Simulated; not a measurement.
A nudged elastic band was laid between two geometries of Cl3HHfO + H2 (8 atoms, charge 0, multiplicity 1).

Level of theory: RKS PBE0-D4/def2-SVP.

```json
{
  "movable images": "5",
  "climbing image": "yes",
  "spring": "5.0 eV/Å²",
  "optimiser": "quadratic models (default)",
  "start path": "through a guess of the saddle point",
  "force threshold": "0.03 eV/Å",
  "iteration limit": "60",
  "end points": "relaxed"
}
```

Initial state:

```xyz
8
Properties=species:S:1:pos:R:3
Hf -0.245 0.245 -0.064
O -0.436 0.230 1.814
H -0.545 0.240 2.764
Cl 2.023 0.424 -0.640
Cl -1.387 2.110 -0.903
Cl -1.184 -1.701 -0.978
H 1.574 -2.543 1.203
H 1.260 -2.273 1.842
```

Final state:

```xyz
8
Properties=species:S:1:pos:R:3
Hf 0.388 -0.142 -0.124
O -0.410 -0.608 1.998
H -1.156 -1.223 2.053
Cl 1.631 -0.232 -2.099
Cl -0.074 2.134 0.207
Cl -1.365 -1.694 -0.584
H 1.823 -0.672 0.895
H 0.224 -0.830 2.692
```

Q: Which bonds break or form, and what moves?

A: Bonds broken: H7–H8. Bonds formed: Hf1–H7, O2–H8. Cl3HHfO + H2 becomes Cl3H3HfO.

Q: Give the energies along the band, and the barrier.

A: The run converged. The highest image is number 4 of 0 to 6, 1.34 eV above the first end and 0.49 eV above the last; the last end lies 0.84 eV above the first. Neighbouring images differ by up to 1.3 eV, so the band resolves the path poorly. A vibrational analysis at the climbing image gives one clearly imaginary mode, 1100i cm⁻¹: a first-order saddle point. The orbitals stay closed-shell, which can raise the energy where a bond breaks towards radicals; this wasn't checked here.

```csv
image,path coordinate (Å),energy (eV),H7–H8 (Å),Hf1–H7 (Å),O2–H8 (Å)
0,0.00,0.00,0.76,3.56,3.02
1,1.88,0.01,0.76,3.89,3.51
2,3.76,0.01,0.76,3.89,3.45
3,5.64,0.05,0.76,3.12,2.46
4,7.52,1.34,1.05,2.00,1.20
5,8.26,0.94,1.78,1.86,0.97
6,8.99,0.84,2.41,1.84,0.97
```

Q: What is the geometry of the highest image?

A: 
```xyz
8
Properties=species:S:1:pos:R:3
Hf 0.151 -0.146 0.003
O -0.463 -0.579 1.988
H -0.972 -1.316 2.347
Cl 1.875 -0.631 -1.516
Cl -0.364 2.113 -0.257
Cl -1.500 -1.607 -0.821
H 1.594 -0.463 1.352
H 0.738 -0.640 1.941
```

The band took 37 iterations and roughly 14 core-minutes.

The run took 7.2 min on 2 threads of Intel(R) Xeon(R) 6975P-C (Granite Rapids), on a shared host, peak memory 0.31 GiB.
